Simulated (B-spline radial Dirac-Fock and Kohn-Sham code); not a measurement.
These are calculated numbers from a B-spline atomic structure program; the model is multi-electron Dirac-Fock with separately optimised hole states, Breit and Lamb-shift corrections added in first order. Correlation and solid-state effects are left out.

Q: Identify the element and charge state from the binding energies below (tabulated ground configuration; the least bound level is included).

| level | binding energy (eV) |
| --- | --- |
| 1s | 142562.5 |
| 2s | 30911.1 |
| 2p1/2 | 29996.8 |
| 3s | 10906.5 |
| 3d3/2 | 8550.7 |
| 3d5/2 | 8287.8 |
| 4p | 4778.3 |

A: Es⁶⁵⁺: Z = 99 with 34 electrons, [Ar] 3d10 4s2 4p4. The hydrogen-like estimate √(E/Ry) = 102.4 for the K level lies 3.4 above Z (screening lowers it, relativity raises it); the outermost level, at 4778.3 eV, fixes the charge.
